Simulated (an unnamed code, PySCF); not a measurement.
Reaction R1 → P1, each structure at its B3LYP-D3(BJ)/def2-TZVP stationary point, reached from a drawn start; harmonic modes at that level show minima.
R1, FH7OSiSn (SMILES F.[SiH3][O][SnH3]) (charge 0, multiplicity 1):
```
atom    x (Å)    y (Å)    z (Å)
----  -------  -------  -------
Si    -1.7035  -0.3595   0.1278
O     -0.1696   0.0943  -0.2697
Sn     1.5861  -0.0514   0.7015
H     -2.1417   0.3251   1.3689
H     -2.5948   0.0115  -0.9914
H     -1.7679  -1.8234   0.3591
H      1.1823  -0.8197   2.1725
H      2.5572  -1.0014  -0.3192
H      2.1003   1.5570   0.8917
F      0.7120   1.2436  -2.3769
H      0.2396   0.8238  -1.6644
```
P1, FH7OSiSn (SMILES F[SiH3].[OH][SnH3]) (charge 0, multiplicity 1):
```xyz
11

Si    -1.7343    -0.2720     1.0887
F     -0.2048    -0.0601     1.5722
H     -2.2470     0.9566     0.4624
H     -1.8303    -1.4536     0.2143
H     -2.4879    -0.5369     2.3376
O     -0.0798     0.2720    -1.1776
Sn     1.8544     0.2758    -0.6757
H     -0.2399    -0.0382    -2.0738
H      2.7067     0.4506    -2.1563
H      2.2179    -1.2179     0.0656
H      2.0449     1.6237     0.3425
```

P less R. No zero-point or thermal terms; no spin–orbit coupling. One arrangement of each flexible species, with no search for the lowest. No counterpoise correction.

Cores are frozen in the correlated methods. In cc and def2 sets filled d and f shells under p-block atoms count as core.

Run with the unnamed code; PySCF for the D3/D4 terms. No computed number here is a measurement. Elements past Kr take the def2 small-core potentials, without spin–orbit coupling.

```tsv
level	reaction energy (kcal/mol)
revPBE-D3(BJ)/def2-TZVPPD	0.20
revPBE-D4/def2-TZVPPD	-0.21
B3LYP-D3(BJ)/def2-TZVPPD	-0.26
PBE0-D4/def2-TZVPPD	0.12
CAM-B3LYP/def2-TZVPPD	-0.68
wB97X-V/def2-TZVPPD	-1.22
B2PLYP/def2-TZVPPD	-0.70
MP2/def2-QZVPPD	-0.11
SCS-MP2/def2-TZVPPD	?
```

### Question
What belongs in the gaps?

### Answer

- SCS-MP2/def2-TZVPPD, reaction energy (kcal/mol): -0.94
